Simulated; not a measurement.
Reactions of C₂H₁₀SiSn, SMILES `CC[SiH2][SnH3]`.

Calculated with an electronic-structure code (gas phase, PBE0-D4/def2-TZVP geometries, no zero-point term in ΔE). CCSD(T)/CBS is the MP2 limit (def2-TZVPP, def2-QZVPP) plus CCSD(T) − MP2 in def2-TZVPP, frozen cores. This one scheme is used for every species. Elements past krypton have def2 core potentials. For Sb, Sn outer-core shells are correlated without core-valence functions, which leaves a few kJ/mol of doubt a bond. One conformer a species, not always the lowest. Close contacts that the SMILES don't draw, and that count in the energies: Cl···B 2.30 Å in `CBC(C)Cl`.

Problem. Order these by ΔE at CCSD(T)/CBS, lowest first. (Estimate.)
A. `CC[SiH2][SnH3]` + H–F → `FC[SiH2][SnH3]` + CH₄
B. `CC[SiH2][SnH3]` + H–F → `CC[SiH2]F` + `[SnH4]`
C. `CC[SiH2][SnH3]` + CH₃OH → `CO[SiH2][SnH3]` + `CC`
D. `CC[SiH2][SnH3]` + `CBC(C)Cl` → `C[CH](Cl)[SnH3]` + `CB[SiH2]CC`
E. `CC[SiH2][SnH3]` → `C[CH]([SiH3])[SnH3]`
F. `CC[SiH2][SnH3]` → `[SiH3][SnH3]` + `C=C`
G. `CC[SiH2][SnH3]` + `C[SiH](O)[SbH2]` → `CC[SiH2][SbH2]` + `C[SiH](O)[SnH3]`
H. `CC[SiH2][SnH3]` + `N#C[SiH2]CF` → `CC[SiH2]C#N` + `FC[SiH2][SnH3]`

Solution. B (-101.7 kJ/mol), C (-87.9 kJ/mol), H (-7.5 kJ/mol), G (+4.3 kJ/mol), E (+41.6 kJ/mol), A (+63.0 kJ/mol), D (+89.8 kJ/mol), F (+137.7 kJ/mol).

Largest T1 diagnostic: 0.013, for `[SnH4]`.

Wall times of runs on species here: CCSD(T)/def2-TZVPP single point (20 runs), 0.25 s to 8.6 min each. They ran on 2 to 4 threads of various AMD EPYC, Arm Neoverse and Intel Xeon processors (where recorded), plus one NVIDIA H100 GPU for 3 of the runs. Some shared hosts and GPUs; development build.
